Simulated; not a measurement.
Results of the Gaussian-basis code of the program.

C$_{3}$H$_{9}$ClGaN (`CC[N](C)[GaH][Cl]`) at its PBE0-D4/def2-TZVP geometry, where that method's forces vanish. Charge 0, multiplicity 1.

```csv
atom,x (Å),y (Å),z (Å)
C1,1.2077,1.4915,-0.1130
C2,1.0744,-0.0219,-0.0367
N3,-0.2919,-0.4999,-0.0028
C4,-1.0167,-0.1943,1.2064
Ga5,-0.9928,-1.4151,-1.3948
Cl6,-3.0394,-2.0246,-1.1405
H7,0.7667,1.9811,0.7575
H8,0.7113,1.8777,-1.0067
H9,2.2613,1.7791,-0.1541
H10,1.6086,-0.3876,0.8536
H11,1.5802,-0.4671,-0.9004
H12,-1.9984,-0.6695,1.1901
H13,-0.4762,-0.5625,2.0895
H14,-1.1738,0.8829,1.3406
H15,-0.2210,-1.7696,-2.6886
```

(1) For each bond, give half the difference of the two atoms' forces along it (eV/Å; positive pushes the atoms apart) under PBE-D4, r2SCAN-D4, B3LYP-D4, ωB97M-V in def2-TZVPP. (Best estimate.)

## Answers

(1) The calculation gave: 
```tsv
bond	length (Å)	PBE-D4	r2SCAN-D4	B3LYP-D4	ωB97M-V
C1–C2	1.521	0.01	0.09	0.17	0.14
C1–H7	1.092	0.10	-0.05	-0.07	-0.08
C1–H8	1.093	0.10	-0.03	-0.06	-0.07
C1–H9	1.093	0.10	-0.03	-0.07	-0.08
C2–N3	1.448	0.06	0.16	0.12	0.17
C2–H10	1.101	0.11	-0.05	-0.11	-0.14
C2–H11	1.095	0.07	-0.07	-0.14	-0.11
N3–C4	1.443	0.03	0.17	0.18	0.25
N3–Ga5	1.807	0.16	-0.03	0.07	-0.09
C4–H12	1.091	0.07	-0.07	-0.12	-0.09
C4–H13	1.099	0.11	-0.04	-0.07	-0.10
C4–H14	1.097	0.10	-0.05	-0.08	-0.12
Ga5–Cl6	2.151	0.15	0.00	0.21	0.05
Ga5–H15	1.548	-0.11	-0.15	-0.17	-0.14
```

B3LYP here is the variant with VWN-RPA as its local correlation; programs differ in this.

Wall-clock times of runs on this molecule (15 atoms): PBE0-D4/def2-TZVPP single point, 11 s; PBE-D4/def2-TZVPP single point, 13 s; B3LYP-D4/def2-TZVPP single point, 14 s; r2SCAN-D4/def2-TZVPP single point, 14 s; wB97M-V/def2-TZVPP single point, 15 s; PBE0-D4/def2-TZVP relaxation, 52 s. They ran on one NVIDIA H100 GPU, with 2 threads of AMD EPYC 7R13. The hosts and some GPUs were shared with other jobs. The program was a development build.
